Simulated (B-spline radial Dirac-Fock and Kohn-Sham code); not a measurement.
**Photoabsorption cross section of Bk³⁺ by shell**

System: berkelium as Bk³⁺ in the configuration [Rn] 5f8.

The run's input, task.json:

```json
{"items": [{
  "Z": 97,
  "q": 3,
  "cfg": [[1, 0, 2], [2, 0, 2], [2, 1, 6], [3, 0, 2], [3, 1, 6], [3, 2, 10], [4, 0, 2], [4, 1, 6], [4, 2, 10], [4, 3, 14], [5, 0, 2], [5, 1, 6], [5, 2, 10], [5, 3, 8], [6, 0, 2], [6, 1, 6]],
  "A": 247,
  "rrms": 5.8153,
  "do": ["binding", "quiet", "photo", "scan"],
  "hv": [32.6, 40.81, 400, 2984.4, 5414.7, 6000, 6910.0, 15000, 22162.9, 38100.0, 43900.0, 46400.0, 66100.0, 67700.0, 100000, 197000.0]
}]}
```

Launch: `python xray_run.py task.json out`

Calculated with a radial atomic solver, using a relativistic central-field model (Hartree-Slater potential of the initial state, Latter tail, multipole expansion of the photon field, Dirac-Fock thresholds).

Computed thresholds (eV): K 131585.1, L1 25302.3, L2 24406.4, L3 19470.4, M1 6590.1, M2 6183.7, M3 5021.2, M4 4391.3, M5 4165.6, N1 1791.1, N2 1604.4, N3 1290.6, N4 995.6, N5 939.0, N6 548.7, N7 533.8, O1 440.9, O2 363.7, O3 286.1, O4 170.4, O5 158.7, O6 37.15, O7 35.58, P1 91.42, P2 66.06, P3 52.39.

```csv
photon energy (eV),total (b),K (%),L (%),M (%),N (%),O (%),P (%)
40.81,8.865e+06,–,–,–,–,100.0,–
400,832400,–,–,–,–,92.1,7.9
2984.4,384300,–,–,–,84.6,14.4,1.0
5414.7,351400,–,–,72.8,22.4,4.4,0.4
6000,270900,–,–,72.5,22.6,4.6,0.4
6910,211200,–,–,74.9,20.5,4.3,0.4
15000,30040,–,–,74.5,20.2,4.7,0.6
22162.9,25310,–,56.6,32.3,8.8,2.1,0.3
38100,10300,–,74.2,19.1,5.2,1.3,0.2
43900,7139,–,74.4,18.9,5.2,1.3,0.2
46400,6179,–,74.5,18.9,5.1,1.3,0.2
66100,2434,–,74.8,18.6,5.1,1.3,0.2
67700,2285,–,74.8,18.6,5.1,1.3,0.2
100000,807.4,–,74.9,18.5,5.1,1.3,0.2
197000,556.9,76.2,17.8,4.4,1.2,0.3,0.1
```
